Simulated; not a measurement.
Tc3+, configuration [Ar] 3d10 4s2 4p5 4d4 5s1 (not the ground configuration). Calculated with a radial shooting solver on a logarithmic mesh with Libxc functionals: Dirac Kohn-Sham, RPBE, spin-unpolarised, spherical densities, point nucleus; open shells fill j = l - 1/2 first.

X-ray form factor f0, the Fourier transform of the density (f0(0) = 40):

sin(theta)/lambda (1/angstrom)  f0 (electrons)
0.05                                    39.451
0.1                                     37.955
0.15                                    35.860
0.2                                     33.528
0.25                                    31.209
0.3                                     29.033
0.4                                     25.293
0.5                                     22.360
0.6                                     20.055
0.8                                     16.462
1                                       13.451
1.25                                    10.355
1.5                                      8.175
2                                        5.961

The run behind this took 0.13 s (wall time) on one thread (processor not recorded).
